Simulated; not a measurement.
Start from `[TeH][SiH]1CC1` and change one atom or group to get `Cl[SiH2][SiH]1CC1`.

PBE0-D4/def2-TZVP geometries, multiplicity 1. Each molecule was computed in one conformer, which needn't be the lowest.

Elements past krypton have def2 core potentials.  Spin–orbit coupling is left out; it splits and shifts lone-pair levels of the heavy atoms by tenths of an eV.

```tsv
property	`[TeH][SiH]1CC1`
HOMO energy (PBE/def2-TZVPP) / eV	-5.48
HOMO–LUMO gap (B3LYP/def2-TZVPP) / eV	5.35
LUMO energy (B3LYP/def2-TZVPP) / eV	-0.95
HOMO energy (B3LYP/def2-TZVPP) / eV	-6.30
LUMO energy (PBE/def2-TZVPP) / eV	-1.52
HOMO energy (ωB97M-V/def2-TZVPP) / eV	-8.60
```

**Question.** What does the change do to each property? (An estimate is asked.)

**Answer.** The calculation gave: 
| property | `Cl[SiH2][SiH]1CC1` | shift |
| --- | --- | --- |
| HOMO energy (PBE/def2-TZVPP) / eV | -5.90 | -0.42 |
| HOMO–LUMO gap (B3LYP/def2-TZVPP) / eV | 5.94 | 0.59 |
| LUMO energy (B3LYP/def2-TZVPP) / eV | -0.83 | 0.12 |
| HOMO energy (B3LYP/def2-TZVPP) / eV | -6.77 | -0.47 |
| LUMO energy (PBE/def2-TZVPP) / eV | -1.51 | 0.01 |
| HOMO energy (ωB97M-V/def2-TZVPP) / eV | -9.11 | -0.51 |

With PBE0 the HOMO falls by 0.47 eV and the LUMO rises by 0.07 eV, so the gap widens by about 0.54 eV. PBE moves the HOMO by -0.42 eV and ωB97M-V by -0.51 eV.

Positive LUMOs are unbound, so they and the gaps depend on the basis.

B3LYP here is the variant with VWN-RPA as its local correlation; programs differ in this.

Wall-clock times of runs on species here (10 to 12 atoms): PBE0-D4/def2-TZVPP single point (2 runs), 2.2 to 2.6 s each; B97M-V/def2-TZVPP single point, 8.5 s; wB97M-V/def2-TZVPP single point (2 runs), 7.5 to 10 s each; PBE0-D4/def2-TZVP relaxation (2 runs), 19 to 25 s each; PBE0-D4/def2-TZVP vibrational analysis, 2.2 min. They ran on 4 threads of Arm Neoverse V2 or Intel Xeon 6975P-C. The hosts were shared, so the times are rough. The program was a development build.
